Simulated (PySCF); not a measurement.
## Finite-field polarisability of S⁻ (sulfur, charge -1)

[Ne] 3s2 3p5, 2P determinant. Computed with PySCF 2.14 in aug-cc-pV(T+d)Z (6s5p4d2f, 55 functions), with no relativity, point nucleus. Frozen: [Ne]. Energy changes in a uniform field (μhartree):

```json
{"axis": "x", "F (au)": "0.0025", "HF": "-98.353", "MP2": "-105.772", "CCSD": "-105.537", "CCSD(T)": "-107.424"}
{"axis": "x", "F (au)": "0.005", "HF": "-393.533", "MP2": "-423.245", "CCSD": "-422.320", "CCSD(T)": "-429.877"}
{"axis": "y", "F (au)": "0.0022", "HF": "-103.932", "MP2": "-113.836", "CCSD": "-113.150", "CCSD(T)": "-116.256"}
{"axis": "y", "F (au)": "0.0044", "HF": "-415.983", "MP2": "-455.615", "CCSD": "-452.908", "CCSD(T)": "-465.340"}
```

By symmetry the remaining axis equals y.

Task: Derive α along x at CCSD(T) from the two fields.

Result: With ΔE = −αF²/2 − γF⁴/24, α = −(16 ΔE(F) − ΔE(2F))/(6F²) = 34.37 bohr³.

Task: And the mean polarisability at each level?

Result: The components xx, yy, zz at CCSD(T) are 34.37, 48.03, 48.03, the third axis being equal by symmetry to one of the two computed. Means: HF 39.12, MP2 42.63, CCSD 42.42, CCSD(T) 43.48 bohr³.

The polarisability of an anion needs two sets of diffuse s and p functions; this basis lacks them, so these values show the method and not the converged property.
